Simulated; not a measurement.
Consider the hydrogenolysis of the Si–B bond: `CB[SiH2]Cl` + H₂ → `[SiH3]Cl` + `BC`.

Calculated with an electronic-structure code (gas phase, PBE0-D4/def2-TZVP geometries, no zero-point term in ΔE). CCSD(T)/CBS is the MP2 limit (def2-TZVPP, def2-QZVPP) plus CCSD(T) − MP2 in def2-TZVPP, frozen cores. This one scheme is used for every species. DFT in def2-TZVPP. HSE06 is defined as in plane-wave codes. One conformer a species, not always the lowest.

**Question.** Is it downhill or uphill in electronic energy at CCSD(T)/CBS, and by how much? (An estimate is asked.)

**Answer.** The program gave: Downhill: ΔE = -0.36 eV.

**Question.** What do these levels give: PBE-D4, r2SCANh-D4, ωB97M-V, B2PLYP, HSE06, HF/CBS(def2)? (An estimate is asked.)

**Answer.** The program gave: PBE-D4 -0.22, r2SCANh-D4 -0.32, ωB97M-V -0.40, B2PLYP -0.45, HSE06 -0.35, HF/CBS(def2) -0.69 eV.

Largest T1 diagnostic among the species: 0.010.

From BLYP to BHLYP (50 % exact exchange), in def2-TZVPP and without D4, ΔE moves by −0.11 eV. The D4 term adds +0.10 eV with B3LYP and +0.06 eV with PBE0; it sums over pairs of atoms, weighted by their polarisabilities, and B3LYP, whose exchange is more repulsive, gets the larger term.

B3LYP here is the variant with VWN-RPA as its local correlation; programs differ in this.

Wall times of runs on species here (2 to 10 atoms): PBE0-D4/def2-TZVPP single point (4 runs), 0.05 to 4.7 s each; MP2/def2-QZVPP single point, 30 s. They ran on 2 threads of Arm Neoverse V1 (where recorded). Some hosts were shared, and the program was a development build.
